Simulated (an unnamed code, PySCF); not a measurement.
Molecule: C₃H₆O₂ (charge 0, singlet). SMILES: OC(=O)CC
Coordinates optimised at B3LYP-D3(BJ)/def2-TZVP (unnamed code):
```xyz
11

C     -1.9343     0.0872     0.3554
C     -0.7544     0.3524    -0.5673
C      0.5650    -0.0805     0.0182
O      0.7311    -0.5879     1.0962
O      1.5915     0.1712    -0.8309
H     -1.8180     0.6163     1.3009
H     -2.0216    -0.9749     0.5833
H     -2.8622     0.4170    -0.1129
H     -0.8697    -0.1616    -1.5256
H     -0.6681     1.4140    -0.8150
H      2.4015    -0.1308    -0.3911
```

Harmonic wavenumbers (cm⁻¹) at B3LYP/6-31G* (unnamed code, at its own minimum) and at B3LYP-D3(BJ)/def2-TZVP (PySCF, at the structure above). 6-31G* holds six Cartesian d functions. Modes are numbered in rising order, 27 in all, and paired by that order; shown are modes over 250 cm⁻¹ that lie over 6 % from every other mode at both levels, and also mode 8, which by accident nearly coincides with mode 9 (817 and 818 cm⁻¹ at the second level). The second level is harmonic too, so this factor is not the one that brings values to measured fundamentals.

| mode | B3LYP/6-31G* (x) | B3LYP-D3(BJ)/def2-TZVP (y) |
|---|---|---|
| 3 | 251 | 254 |
| 4 | 465 | 468 |
| 7 | 677 | 655 |
| 8 | 820 | 817 |
| 10 | 1018 | 1015 |
| 21 | 1849 | 1814 |
| 27 | 3685 | 3728 |

Q: Fit one scale factor, y = λ·x, by least squares, and use it for mode 5, which lies at 521 cm⁻¹ at B3LYP/6-31G*.

A: λ = Σxy/Σx² = 19519785/19444305 = 1.0039; the rows scatter about it by 22 cm⁻¹ (root mean square). Prediction for mode 5: 523 cm⁻¹. The wavenumber at B3LYP-D3(BJ)/def2-TZVP is 520 cm⁻¹, so the fit misses by +3 cm⁻¹, against +1 cm⁻¹ without it. The fit is meant for this molecule alone.
